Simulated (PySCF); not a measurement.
Substituent chemical shifts

Parent skeleton `[F:1][CH:2]([F:3])[O:4][CH:5]1[CH2:6][O:7]1`; one hydrogen on atom 6 is replaced by X. Hydrogens on one atom are averaged.

Non-relativistic Hamiltonian, one computed conformer, equivalent nuclei averaged, gas phase. Shielding tensors at PBE0/pcSseg-1 (GIAO); GFN2-xTB geometry; PySCF.

Shifts are taken against calculated references (same method and geometry level): CFCl3 for ¹⁹F; ¹³C and ¹H vs TMS; ¹⁷O against H2O.

Four derivatives gave (δ, ppm):
| compound | F1 | C2 | F3 | O4 | C5 | C6 | O7 | H(C2) | H(C5) |
| --- | --- | --- | --- | --- | --- | --- | --- | --- | --- |
| 1 | -99.6 | 119.3 | -106.7 | 117.9 | 77.0 | 90.1 | 90.7 | 6.65 | 4.64 |
| 2 | -109.5 | 123.2 | -102.7 | 144.5 | 76.4 | 81.1 | 106.0 | 6.53 | 4.72 |
| 3 | -108.5 | 123.8 | -101.4 | 146.1 | 78.3 | 58.7 | 67.0 | 6.59 | 4.38 |
| 4 | -101.1 | 123.8 | -108.8 | 144.4 | 77.3 | 56.1 | 66.4 | 6.63 | 4.44 |

Task: Their substituents are F, OC2H5, allyl, nPr. Which is which?

Result: 1: X = F (FC(F)O[C@@H]1O[C@@H]1F); 2: X = OC2H5 (CCO[C@@H]1O[C@H]1OC(F)F); 3: X = nPr (CCC[C@@H]1O[C@H]1OC(F)F); 4: X = allyl (C=CC[C@@H]1O[C@H]1OC(F)F).

Unscaled 19F shifts against computed CFCl3 carry errors that often reach 10 to 50 ppm. Experimental scales use liquid or dissolved standards, which lie at an offset from isolated H2O (liquid H2O: subtract about 36 ppm).

Time and hardware: 4 timed runs behind this (PBE0/pcSseg-1 NMR shielding; inputs of 11 to 20 atoms) took 30 to 74 s of wall time each, on one thread of various Arm Neoverse and Intel Xeon processors. The hosts were shared, so the times are rough.
